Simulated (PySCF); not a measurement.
Compound: C5H8FNSi.
Geometry (GFN2-xTB, Å), atoms numbered from 1 in this order:
```xyz
16
C5H8FNSi angstrom
C     -0.6084    1.0004   -1.2974
C     -0.3486   -0.2369   -0.4387
Si    -1.6258   -0.3715    0.9954
C      1.0366   -0.2103    0.1270
C      1.4163    0.9609    0.8242
N      1.6973    1.9219    1.3816
C      1.8840   -1.2340    0.0114
F      3.1101   -1.2330    0.5495
H     -0.4907    1.9089   -0.7105
H      0.0872    1.0444   -2.1351
H     -1.6203    0.9767   -1.6948
H     -0.4330   -1.1279   -1.0690
H     -2.9455   -0.4729    0.3738
H     -1.5255    0.8215    1.8293
H     -1.3075   -1.5832    1.7506
H      1.6661   -2.1560   -0.5087
```

Method used: TDDFT CAM-B3LYP/def2-SVPD, vertical, gas phase, core orbitals frozen in the response in PySCF 2.14.0, density-fitted response routines.

Kohn–Sham orbitals with the atoms that hold most of them (Löwdin shares over 4%, at most four atoms; ? is withheld):

```tsv
orbital	ε (eV)	atoms
LUMO+2	1.27	Si3 37%, H14 10%, H13 9%, H15 8%
LUMO+1	0.86	Si3 23%, C7 13%, H12 10%, C1 8%
LUMO	-0.40	C7 29%, C4 21%, N6 16%, C5 12%
HOMO	?	?
HOMO-1	-10.74	?
HOMO-2	-11.28	N6 30%, C5 23%, Si3 13%, H15 11%
HOMO-3	-11.49	Si3 35%, H14 22%, H13 19%, C2 8%
```

Q: Give the leading atoms of the HOMO.

A: C7 (bonded to C, F and H) 23%; C4 (bonded to 3 C) 22%; C2 (bonded to 2 C, Si and H) 11%; F8 (bonded to C) 11%. By element: carbon 56% or more, fluorine 11%.

Q: Which atoms hold the HOMO-1, and with what shares?

A: C2 (bonded to 2 C, Si and H) 21%; Si3 (bonded to C and 3 H) 14%; N6 (bonded to C) 14%; C1 (bonded to C and 3 H) 11%. By element: carbon 32% or more, silicon 14%, nitrogen 14%.

Q: What is the HOMO energy, and the HOMO–LUMO gap?

A: ε(HOMO) = -8.99 eV; the gap is 8.58 eV (0.3154 hartree).

Q: How does S1 compare with the orbital gap of 8.58 eV?

A: S1 is at 5.91 eV (f = 0.275), 2.67 eV below the gap, made of HOMO→LUMO (95%). Without the coupling terms of the response equations the lowest excitation would equal the gap.

Q: One configuration dominates each of S1 and S4. Which, and how do the shares of the two leading atoms of either orbital change from the occupied to the empty one?

A: 
- S1 (5.91 eV, f 0.275), HOMO→LUMO (95%): C7 23% → 29%, C4 22% → 21%
- S4 (7.03 eV, f 0.0034), HOMO→LUMO+1 (90%): C7 23% → 13%, C4 22% → at most 9%, Si3 at most 11% → 23%

One conformer stands for the species.

The TDDFT CAM-B3LYP/def2-SVPD run behind this (16 atoms in its input) took 73 s on one thread of Arm Neoverse V1, with a peak memory of 1.1 GiB. The host was shared, so the time is rough.
